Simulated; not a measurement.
Reactions of triethylaluminium (`C[CH2][Al]([CH2]C)[CH2]C`).

Program: an electronic-structure code. Geometries: PBE0-D4/def2-TZVP. ΔE: electronic, gas phase. CCSD(T)/CBS is the MP2 limit (def2-TZVPP, def2-QZVPP) plus CCSD(T) − MP2 in def2-TZVPP, frozen cores. This one scheme is used for every species. DFT in def2-TZVPP. B3LYP here is the variant with VWN-RPA as its local correlation; programs differ in this. One conformer a species, not always the lowest.

```tsv
reaction	r2SCAN-D4 (kcal/mol)	B3LYP-D4 (kcal/mol)	CCSD(T)/CBS(def2) (kcal/mol)
`C[CH2][Al]([CH2]C)[CH2]C` + `N[SiH3]` → `C[CH2][AlH][CH2]C` + `CC[SiH2]N`	-1.6	-1.7	-1.6
`C[CH2][Al]([CH2]C)[CH2]C` + `B[SiH2]O` → `B[SiH2]OCC` + `C[CH2][AlH][CH2]C`	16.0	14.5	16.4
`C[CH2][Al]([CH2]C)[CH2]C` + `CSS` → `C[CH2][AlH][CH2]C` + `CCSSC`	4.5	4.1	4.3
`C[CH2][Al]([CH2]C)[CH2]C` + `C[SiH2]O` → `CCO[SiH2]C` + `C[CH2][AlH][CH2]C`	16.1	14.6	16.6
`C[CH2][Al]([CH2]C)[CH2]C` + `C=CS` → `C=CSCC` + `C[CH2][AlH][CH2]C`	5.1	4.9	5.1
`C[CH2][Al]([CH2]C)[CH2]C` + `F[SiH3]` → `CC[SiH2]F` + `C[CH2][AlH][CH2]C`	-3.2	-3.1	-2.8
```

Largest T1 diagnostic: 0.012, for `C=CS`.

Wall times of runs on species here: PBE0-D4/def2-TZVP vibrational analysis (11 runs), 7.5 s to 5 min each. They ran on 2 to 4 threads of various AMD EPYC, Arm Neoverse and Intel Xeon processors (where recorded), plus one NVIDIA H100 GPU for one of the runs. Some shared hosts and GPUs; development build.
